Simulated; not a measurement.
Ne III, 8 electrons, occupied as [He] 2s2 2p4.

Calculated with a radial shooting solver on a logarithmic mesh with Libxc functionals: scalar-relativistic Kohn-Sham, r2SCAN, spin-polarised, spherical densities, finite nucleus; open shells are filled with parallel spins first; meta-GGA in the generalised Kohn-Sham scheme; Fermi nuclear charge, rms radius 3.0055 fm.

Energy parts (hartree):
part                      energy
total                 -126.73483
kinetic                126.78120
electron-nucleus      -293.53048
Hartree                 51.30075
exchange-correlation   -11.28630

Orbitals (lengths in bohr, moments of r in powers of bohr; <r^-3> diverges for s and p1/2; r(max) is where P^2 peaks; r(90%) holds 90 % of the orbital's charge):
| orbital | occ. | eigenvalue (hartree) | <1/r> | r(max) | r(90%) | <r^-3> |
|---|---|---|---|---|---|---|
| 1s up | 1 | -32.69506 | 9.624 | 0.1027 | 0.283 | - |
| 1s down | 1 | -32.59559 | 9.647 | 0.1026 | 0.281 | - |
| 2s up | 1 | -3.03933 | 1.781 | 0.6554 | 1.29 | - |
| 2s down | 1 | -2.82180 | 1.732 | 0.6647 | 1.33 | - |
| 2p up | 3 | -2.13731 | 1.656 | 0.5788 | 1.34 | 14.87 |
| 2p down | 1 | -1.89709 | 1.602 | 0.5959 | 1.40 | 13.91 |

The highest occupied level is 2p down at -51.622 eV. Spin moment in Bohr magnetons: 2. For comparison, the ionisation energy in NIST's Atomic Spectra Database is 63.423 eV (measured). In exact Kohn-Sham theory the highest level is minus the ionisation energy, but local and semilocal functionals leave it too shallow, through self-interaction and a potential that decays too fast; potentials with the right tail come closer. The spin density at the nucleus is 0.012 e/bohr^3 (1s -1.325, 2s 1.337).

The run behind this took 0.15 s of wall time on one thread (processor not recorded).
